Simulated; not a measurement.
The gradient vanishes at this geometry of ClH4O2Si2 (charge +1) (point group C1).

```xyz
9

Si     0.8351    -0.1334     0.4746
O     -0.4511    -0.7515    -0.6247
Si    -1.3665     0.3461     0.4596
Cl    -2.0583     1.9391    -0.5108
O      1.8173     0.8667    -0.2868
H      1.4603    -1.2798     1.1541
H     -0.5841    -1.2962    -1.4168
H     -2.4154    -0.4202     1.1486
H      2.7626     0.7292    -0.3978
```
Charge +1, spin multiplicity 1.

Q: Is this stationary point a minimum or a saddle point for PBE0-D3(BJ)/def2-TZVP, restricted as run? Give the evidence from the Hessian.

A: Minimum. Modes (cm⁻¹): 85, 163, 212, 252, 303, 336 (the lowest ones). The finite-difference Hessian keeps the D3 coordination weights fixed. Another start of this set ends 5.26 kcal/mol lower at this level ([H]/[O+]=[Si](\O)[SiH2]Cl; Cs).
